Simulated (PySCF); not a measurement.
F$_{5}$Sb (SMILES [F][Sb]([F])([F])([F])[F]), singlet, at a GFN2-xTB geometry (all electrons, no relativity).

PySCF was given this input:
```python
from pyscf import gto, scf, dft

mol = gto.M(
    atom='''
Sb   -0.005381   -0.018048   -0.002321
F     1.271081   -0.772450    1.175560
F    -1.287670    0.729487   -1.178180
F     0.235345    1.681917    0.820823
F     1.083193   -0.495262   -1.490231
F    -1.322503   -1.226300    0.658629
''',
    basis='sto-3g',
    charge=0,
    spin=0,
    verbose=3,
)

mf = dft.RKS(mol)
mf.xc = 'pbe0'
mf.kernel()
```

Estimate the nuclear repulsion energy that PBE0/STO-3G run with PySCF returns for this input.

785.1585 Eh

Give the total energy at the level PBE0/STO-3G.

-6744.6139 Eh

Predict the HOMO-LUMO gap from PBE0/STO-3G.

8.48 eV

What number of basis functions does PBE0/STO-3G give?

52

What is the computed dipole moment (PBE0/STO-3G)?

0.01 D

What is the computed HOMO energy (PBE0/STO-3G)?

-5.19 eV
